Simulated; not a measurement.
Fl I, configuration [Rn] 5f14 6d9.5 7s2 7p2 7d0.5 (fractional occupations, a model configuration).

All-electron calculation, Dirac Kohn-Sham, PBE, spin-unpolarised, spherical densities, finite nucleus; open shells fill j = l - 1/2 first; Fermi nuclear charge, rms radius 6.1 fm (estimated from 0.836 A^(1/3) + 0.57 fm). Program: a radial shooting solver on a logarithmic mesh with Libxc functionals.

Energy parts (eV):
part                       energy
total                 -1353656.68
kinetic                1973333.88
electron-nucleus      -3786207.00
Hartree                 479066.42
exchange-correlation    -19849.98

Orbitals (lengths in bohr, moments of r in powers of bohr):
1s1/2: occ. 2; eigenvalue (eV) -200921.9; <r> 0.009488
2s1/2: occ. 2; eigenvalue (eV) -41186.37; <r> 0.03887
2p1/2: occ. 2; eigenvalue (eV) -40235.16; <r> 0.02992
2p3/2: occ. 4; eigenvalue (eV) -28221.92; <r> 0.04369
3s1/2: occ. 2; eigenvalue (eV) -11082.66; <r> 0.1034
3p1/2: occ. 2; eigenvalue (eV) -10594.49; <r> 0.09524
3p3/2: occ. 4; eigenvalue (eV) -7681.376; <r> 0.1198
3d3/2: occ. 4; eigenvalue (eV) -6894.839; <r> 0.1020
3d5/2: occ. 6; eigenvalue (eV) -6408.999; <r> 0.1085
4s1/2: occ. 2; eigenvalue (eV) -3195.332; <r> 0.2219
4p1/2: occ. 2; eigenvalue (eV) -2951.144; <r> 0.2170
4p3/2: occ. 4; eigenvalue (eV) -2116.470; <r> 0.2615
4d3/2: occ. 4; eigenvalue (eV) -1732.397; <r> 0.2527
4d5/2: occ. 6; eigenvalue (eV) -1600.350; <r> 0.2643
4f5/2: occ. 6; eigenvalue (eV) -1097.032; <r> 0.2434
4f7/2: occ. 8; eigenvalue (eV) -1057.958; <r> 0.2488
5s1/2: occ. 2; eigenvalue (eV) -845.3847; <r> 0.4379
5p1/2: occ. 2; eigenvalue (eV) -734.4325; <r> 0.4437
5p3/2: occ. 4; eigenvalue (eV) -492.5852; <r> 0.5302
5d3/2: occ. 4; eigenvalue (eV) -329.8808; <r> 0.5584
5d5/2: occ. 6; eigenvalue (eV) -296.0784; <r> 0.5836
5f5/2: occ. 6; eigenvalue (eV) -103.1171; <r> 0.6665
5f7/2: occ. 8; eigenvalue (eV) -95.7451; <r> 0.6822
6s1/2: occ. 2; eigenvalue (eV) -162.6525; <r> 0.8858
6p1/2: occ. 2; eigenvalue (eV) -121.4981; <r> 0.9395
6p3/2: occ. 4; eigenvalue (eV) -68.8448; <r> 1.165
6d3/2: occ. 4; eigenvalue (eV) -21.3330; <r> 1.481
6d5/2: occ. 5.5; eigenvalue (eV) -16.9668; <r> 1.592
7s1/2: occ. 2; eigenvalue (eV) -16.7934; <r> 2.162
7p1/2: occ. 2; eigenvalue (eV) -8.0408; <r> 2.651
7p3/2: occ. 0; eigenvalue (eV) -3.6369; <r> 3.790
7d3/2: occ. 0.5; eigenvalue (eV) -0.4422; <r> 14.52
7d5/2: occ. 0; eigenvalue (eV) -0.4365; <r> 14.71

The highest occupied level is 7d3/2 at -0.442 eV. The configuration is held as typed, so some empty levels lie below it. Summed over all electrons, <r^2> = 197.2 bohr^2, which gives a Langevin (diamagnetic) susceptibility term of -156 x 10^-6 cm^3/mol. The electron density at the nucleus is 4.196e+07 e/bohr^3. The density falls to 0.001 e/bohr^3 at r = 4.32 bohr.

Timing: the calculation behind this took 0.29 s of wall time on one thread (processor not recorded).
